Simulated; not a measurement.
Reaction (hydrogenolysis of a C–O bond): `CC(O)[O][AlH2]` + H₂ → `CC[O][AlH2]` + H₂O

Calculated with an electronic-structure code (gas phase, PBE0-D4/def2-TZVP geometries, no zero-point term in ΔE). CCSD(T)/CBS adds triple-zeta CCSD(T) − MP2 to the extrapolated MP2 energy (def2 sets, frozen cores). This one scheme is used for every species. DFT in def2-TZVPP. One conformer a species, not always the lowest.

`CC(O)[O][AlH2]`:

```xyz
12

C    -0.739    0.147   -1.589
C    -0.344    0.540   -0.188
O     0.978    1.028   -0.245
O    -0.446   -0.554    0.665
Al    0.670   -1.186    1.776
H    -0.040   -0.603   -1.965
H    -0.716    1.015   -2.249
H    -1.743   -0.278   -1.583
H    -1.009    1.330    0.189
H     1.172    1.499    0.570
H     1.769   -0.248    2.428
H     0.448   -2.690    2.191
```

H₂:

Cartesian coordinates in Å:
```
H 0.196 0.292 -0.124
H -0.196 -0.292 0.124
```

`CC[O][AlH2]`:

```xyz
11

C    -1.188    1.099    0.223
C     0.142    0.693   -0.371
O     0.781   -0.261    0.433
Al    1.222   -1.873    0.204
H    -1.051    1.481    1.237
H    -1.658    1.878   -0.382
H    -1.869    0.245    0.270
H     0.794    1.571   -0.450
H    -0.007    0.312   -1.392
H     0.904   -2.559   -1.190
H     1.931   -2.586    1.419
```

H₂O:

```xyz
3

O     0.251    0.015   -0.297
H     0.372    0.365    0.588
H    -0.623   -0.380   -0.292
```

```json
{"level": "LDA (SPW92)", "ΔE (kcal/mol)": "-9.8"}
{"level": "PBE-D4", "ΔE (kcal/mol)": "-12.3"}
{"level": "SCS-MP2/def2-TZVPP", "ΔE (kcal/mol)": "-14.0"}
{"level": "SCS-MP2/def2-QZVPP", "ΔE (kcal/mol)": "-14.7"}
```

(1) What does CCSD(T)/CBS give? (Best estimate.)

Largest T1 diagnostic among the species: 0.012.

## Answers

(1) The program gave: -14.3 kcal/mol. The listed levels differ from it by 4.5, 2.0, 0.3, -0.4 kcal/mol.

From r2SCAN to r2SCAN0 (25 % exact exchange), in def2-TZVPP and without D4, ΔE moves by −1.2 kcal/mol. Leaving LDA and LC-ωPBE aside and taking each functional with its dispersion term where it has one, the values, not all of them listed here, spread over 2.6 kcal/mol, from B2PLYP to r2SCAN-D4. LDA lies +3.4 kcal/mol from PBE without D4. In def2-TZVPP, CCSD(T) changes the Hartree–Fock value by +2.8 kcal/mol (the triples alone add +1.1 kcal/mol) and MP2 changes it by +2.5 kcal/mol.

CCSD(T)/CBS has its own doubt, a few kJ/mol and more with outer-core shells, so smaller differences from it don't rank the levels.

Wall times of runs on species here (2 to 12 atoms): CCSD(T)/def2-QZVPP single point (2 runs), 0.15 to 1.4 s each on 2 threads; PBE0-D4/def2-TZVPP single point (4 runs), 0.05 to 3.9 s each on 2 to 4 threads; r2SCAN-D4/def2-TZVPP single point (4 runs), 0.2 to 7.5 s each on 2 to 4 threads; PBE0-D4/def2-TZVP relaxation (4 runs), 0.15 to 56 s each on 2 to 4 threads; MP2/def2-QZVPP single point (2 runs), 31 to 35 s each on 2 to 4 threads; PBE0-D4/def2-TZVP vibrational analysis (4 runs), 0.15 s to 3.6 min each on 2 to 4 threads. The processor was virtual AMD Turin (where recorded). Some hosts were shared with other jobs. The program was a development build.
